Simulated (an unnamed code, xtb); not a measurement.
**Two structures of CH3AlFSi**

Structure a: a doublet given by its coordinates. Structure b: `[F][Al][CH]=[SiH2]`, a doublet. Both are isolated molecules in the gas phase, relaxed with B3LYP-D3(BJ)/def2-SVP; the shapes shown needn't be the lowest conformers.

a (Å):

```xyz
7

C     1.1966    0.4808    0.7356
Al   -0.6758    0.1374    0.2168
F    -0.9822   -0.6829   -1.2075
Si    1.5675    1.9077   -0.4095
H    -1.9016    0.5459    1.1117
H     1.8917   -0.3755    0.7710
H     0.9789    0.8487    1.7609
```

Close contacts (Å): C1–Al2 1.97, C1–Si4 1.87, Al2–F3 1.67, Al2–Si4 2.93, C1–H6 1.10, C1–H7 1.11, Al2–H5 1.57.

b (Å):

```xyz
7

C     0.1787   -0.6657   -0.0228
Al    1.5972    0.4299   -0.7436
F     1.1015    1.7968   -1.5875
Si   -1.4670   -0.2321   -0.2614
H     0.4076   -1.5756    0.5452
H    -2.6344   -1.0033    0.2457
H    -1.8554    0.9825   -1.0157
```

Energies in hartree; the thermal terms are from B3LYP-D3(BJ)/def2-SVP harmonic frequencies (ideal gas, rigid rotor, one conformer each, 600 K, 1 atm) and include the zero-point energy:

|  | a | b |
| --- | --- | --- |
| E, CCSD(T)/def2-SVP | −670.136710 | −670.127663 |
| zero-point energy | 0.034171 | 0.033525 |
| H(600 K) − E | 0.053417 | 0.052570 |
| G(600 K) − E | −0.040154 | −0.039698 |

**Question.** Work out ΔE, ΔE₀, ΔH and ΔG for a → b in kcal/mol (1 Eh = 627.51 kcal/mol) and the equilibrium ratio [b]/[a].

**Answer.** 1. ΔE = −670.127663 − (−670.136710) = +0.009047 Eh = +5.68 kcal/mol.
2. ΔE₀ = ΔE + ΔZPE = +0.009047 + (−0.000646) Eh = +5.27 kcal/mol.
3. ΔH = ΔE + (−0.000847) Eh = +5.15 kcal/mol.
4. ΔG = ΔE + (+0.000456) Eh = +5.96 kcal/mol, so ΔS = (ΔH − ΔG)/T = −5.7 J/(mol K).
5. kT = 1.9001 mEh, so K = [b]/[a] = exp(−ΔG/kT) = exp(−5.00) ≈ 0.0067.

Structure a is favoured at this temperature. An error of 1 kcal/mol in ΔG would change K by a factor of 2.3. Mirror images and further conformers aren't counted.

Other levels gave ΔE = +4.9 (B3LYP-D3(BJ)/def2-SVP); +6.3 (HF/def2-SVP); +5.4 (MP2/def2-SVP) kcal/mol. Open shells are spin-unrestricted, with notable spin contamination. The correlated steps freeze 12 core orbitals. Programs: unnamed code.

The unnamed code was a development build.
